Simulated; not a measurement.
C3H2O, SMILES `C#C[C]O` (excited triplet) (charge 0, multiplicity 3). This triplet is an excited state, 1.12 eV above the relaxed singlet at the level frozen-core fic-MRCISD+Q@CASSCF(2e,2o)/cc-pVTZ.

Cartesian coordinates (Å):
SMILES: C#C[C]O
```xyz
6

C      1.7548    -0.0089    -0.2631
C      0.5422     0.0326     0.0453
C     -0.7282     0.2464     0.2387
O     -1.8143    -0.4306     0.5621
H      2.8163    -0.0032    -0.1569
H     -2.5709     0.1637     0.6037
```
Charge 0, spin multiplicity 3.

Q: Give the natural occupations of the active orbitals, the CASSCF energy and the corrected energy for frozen-core SC-NEVPT2@CASSCF(6e,6o)/cc-pVTZ // PBE0-D3(BJ)/def2-TZVP.

A: 
| Property | Value |
|---|---|
| natural occupations | 1.93, 1.92, 1.00, 1.00, 0.08, 0.07 |
| CASSCF energy | -189.5956 Ha |
| corrected energy | -190.1771 Ha |
